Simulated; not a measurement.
All-electron atom: Rn LXXXI in [He] 2s2 2p2 (the NIST ground configuration). All-electron calculation, Dirac Kohn-Sham, PBEsol, spin-unpolarised, spherical densities, point nucleus; open shells fill j = l - 1/2 first. Program: a radial shooting solver on a logarithmic mesh with Libxc functionals.

Unscreened Slater integrals over Kohn-Sham orbitals (hartree). Large and small components are both included. Empty in this configuration: 2p3/2.

\begin{tabular}{lr}
integral & value \\ \hline
F0(2p1/2,2p1/2) & 18.600 \\
F0(2p1/2,2s1/2) & 16.320 \\
G1(2p1/2,2s1/2) & 8.1345 \\
F0(2p1/2,1s1/2) & 25.966 \\
G1(2p1/2,1s1/2) & 4.3171 \\
F0(2p1/2,2p3/2) & 16.907 \\
G2(2p1/2,2p3/2) & 7.1452 \\
F0(2s1/2,2s1/2) & 14.979 \\
F0(2s1/2,1s1/2) & 21.876 \\
G0(2s1/2,1s1/2) & 2.8378 \\
F0(2s1/2,2p3/2) & 15.181 \\
G1(2s1/2,2p3/2) & 8.5491 \\
F0(1s1/2,1s1/2) & 63.787 \\
F0(1s1/2,2p3/2) & 21.301 \\
G1(1s1/2,2p3/2) & 3.6161 \\
F0(2p3/2,2p3/2) & 15.680 \\
F2(2p3/2,2p3/2) & 7.4847 \\
\end{tabular}

The run behind this took 0.05 s of wall time on one thread (processor not recorded).
